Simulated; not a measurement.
Harmonic frequencies (cm⁻¹) at PBE0-D4/def2-TZVP from the program: 122, 156, 354, 438, 508, 530, 549, 662, 763, 941, 963, 1069, 1183, 1214, 1245, 1352, 1473, 1974, 3053, 3100, 3116.

**Question.** Which molecule is it?
A. `O[SiH](S)CF`
B. `B/C=C(/N)F`
C. `F[CH]1O[CH2][GaH]1`
D. `B[SiH2]C=O`

**Answer.** C.

Wall times of runs on species here: PBE0-D4/def2-TZVP vibrational analysis (4 runs), 1.9 to 5.1 min each. They ran on 2 to 4 threads of various Arm Neoverse and Intel Xeon processors. Shared hosts; development build.
